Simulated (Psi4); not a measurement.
HCl₃HfO, singlet, geometry from GFN2-xTB (such geometries of metal compounds can be far from the true shape) (core potentials on Hf). Base run: HF/def2-SVP run with Psi4 1.11.

The Psi4 input:
```
memory 2 GB

molecule {
0 1
  Hf   -0.14925711    0.14034048    0.03130687
  Cl    1.67998636    1.13370639   -0.80467477
  Cl    0.56239264   -0.67929444    1.99434686
  Cl   -0.64878279   -1.60501277   -1.29865558
  O    -1.72626897    1.07595861    0.00766214
  H    -2.53447159    0.84803059   -0.46267216
}

set basis def2-svp

energy('scf')
print_variables()
```

Each row names what was changed in the base input (with any setting that the change needs).

```
change                                                            ΔE vs base (kcal/mol)  <S^2>  SCF cycles        outcome
----------------------------------------------------------------  ---------------------  -----  ----------  -------------
base                                                                              0.000  0.000           8      converged
charge = 2; multiplicity = 1                                                      714.4  0.000          17      converged
reference = unrestricted                                                          0.000  0.000           8      converged
charge = 1; multiplicity = 4                                                      419.1  3.814          78      converged
charge = 1; multiplicity = 4; reference = restricted open-shell                       -      -           -  not converged
charge = -1; multiplicity = 2; reference = restricted open-shell                  36.41      -          15      converged
charge = -1; multiplicity = 2                                                     35.96  0.753          16      converged
charge = 0; multiplicity = 3                                                          -      -           -  not converged
charge = 1; multiplicity = 2                                                      273.8  0.815          25      converged
charge = 0; multiplicity = 5                                                      349.9  6.040          54      converged
```

Open shells are given as the SCF converged; they aren't shown to be the lowest states, and a large step between rows can be another state.

All states are at the same geometry, so the differences are vertical. Another spin state of an ion may lie lower. Anions depend strongly on diffuse functions, and one that lies above the neutral species isn't bound at this level. A row whose <S^2> is well above S(S+1) is a mixture of spin states.
